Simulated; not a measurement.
Molecular dynamics of Cl2FH2NZr

The input (input.yaml):

```yaml
crystal:
  periodic: [false, false, false]
  atoms:
    - { symbol: Zr, position_ang: [0.022495, 0.001806, -0.000583] }
    - { symbol: Cl, position_ang: [0.068386, 0.155646, 2.361983] }
    - { symbol: "N", position_ang: [1.912976, -0.001301, -0.673598] }
    - { symbol: H, position_ang: [2.343077, -0.745486, -1.224825] }
    - { symbol: H, position_ang: [2.601807, 0.738643, -0.52933] }
    - { symbol: Cl, position_ang: [-1.074757, 1.917398, -0.857402] }
    - { symbol: F, position_ang: [-0.741883, -1.626106, -0.615445] }
basis:
  gaussian: { orbitals: def2-SVP }
hamiltonian:
  xc: b3lyp
  dispersion: d4
md:
  timestep: 0.5
  n_steps: 166
  ensemble: nve
  temperature: 3000.0
  initial_velocities: maxwell_boltzmann
  seed: 998280
```

Run as:

```bash
$ dft run input.yaml --threads 2 --pin off --max-ram 3072MiB --backend cpu --events-out ev --progress --plain --runs-dir out
```

It starts from a relaxed structure.

Output, in part (step lines, the closing report, with atoms numbered from 0):

```
md step     0: t =     0.00 fs  T =  3000.0 K  F+E_penalty+E_count = -30563.59448858 eV  E_kin = 1.938900 eV  conserved = -30561.65558859 eV  (28 SCF iters)
[... lines left out ...]
Total energy: -30562.51679951 eV, -1123.1517763642 hartree
Atom 0 at    -0.002509    -0.124087     0.061323 Å, force     0.484805    -0.181743    -1.415175 eV/Å
Atom 1 at     0.195626     0.565122     2.331919 Å, force    -0.133532    -0.444229     0.416629 eV/Å
Atom 2 at     1.955156    -0.388181    -0.356718 Å, force     1.599799    -1.233369    -2.070033 eV/Å
Atom 3 at     2.625771    -0.803233    -1.147866 Å, force    -2.243960     1.266372     1.973334 eV/Å
Atom 4 at     2.569497    -0.231506     0.433817 Å, force     0.326020     0.285686     0.403796 eV/Å
Atom 5 at    -1.199958     1.728644    -0.676425 Å, force    -0.028860     0.812182    -0.183242 eV/Å
Atom 6 at    -0.670012    -1.093706    -1.483098 Å, force    -0.004272    -0.504898     0.874690 eV/Å
Dipole moment:     0.505625    -0.530441     0.143969 e Å
```

The steps, from the saved trajectory:

| time (fs) | T (K) | potential energy less start (eV) | conserved less start (meV/atom) |
| --- | --- | --- | --- |
| 0.0 | 3000 | 0.000 | 0.00 |
| 2.5 | 2544 | 0.302 | 1.11 |
| 5.0 | 2578 | 0.277 | 0.59 |
| 7.5 | 2122 | 0.574 | 1.00 |
| 10.0 | 2228 | 0.499 | 0.02 |
| 12.5 | 1879 | 0.727 | 0.40 |
| 15.0 | 1631 | 0.891 | 0.89 |
| 17.5 | 1568 | 0.931 | 0.86 |
| 20.0 | 1671 | 0.862 | 0.46 |
| 22.5 | 1889 | 0.718 | 0.01 |
| 25.0 | 1579 | 0.925 | 1.02 |
| 27.5 | 1869 | 0.735 | 0.62 |
| 30.0 | 1766 | 0.805 | 1.00 |
| 32.5 | 2033 | 0.625 | 0.03 |
| 35.0 | 1426 | 1.024 | 0.98 |
| 37.5 | 1470 | 0.993 | 0.56 |
| 40.0 | 1051 | 1.268 | 1.18 |
| 42.5 | 1194 | 1.169 | 0.29 |
| 45.0 | 824 | 1.413 | 0.96 |
| 47.5 | 1192 | 1.172 | 0.48 |
| 50.0 | 1091 | 1.242 | 1.19 |
| 52.5 | 1424 | 1.022 | 0.41 |
| 55.0 | 1080 | 1.247 | 0.90 |
| 57.5 | 1282 | 1.113 | 0.38 |
| 60.0 | 932 | 1.345 | 1.15 |
| 62.5 | 1020 | 1.284 | 0.50 |
| 65.0 | 628 | 1.540 | 0.97 |
| 67.5 | 840 | 1.398 | 0.27 |
| 70.0 | 682 | 1.503 | 0.71 |
| 72.5 | 781 | 1.439 | 0.67 |
| 75.0 | 795 | 1.431 | 0.89 |
| 77.5 | 1084 | 1.241 | 0.44 |
| 80.0 | 1261 | 1.126 | 0.32 |
| 82.5 | 1330 | 1.084 | 0.65 |

All steps were run. The conserved energy stayed within 1.5 meV per atom of its start (net change 0.65 meV per atom), so the integration is sound. A run of 0.083 ps of so small a system gives no equilibrium averages.

The same pairs are bonded in the first frame and the last. Pairs count as bonded within 1.25 times the sum of covalent radii (0.12 Å more for H–H).

Last frame:

```xyz
7
Properties=species:S:1:pos:R:3
Zr -0.003 -0.124 0.061
Cl 0.196 0.565 2.332
N 1.955 -0.388 -0.357
H 2.626 -0.803 -1.148
H 2.570 -0.232 0.434
Cl -1.200 1.729 -0.676
F -0.670 -1.094 -1.483
```

Time of the run: 10 min on 2 threads of Arm Neoverse V1 (shared host), peak memory 0.24 GiB.
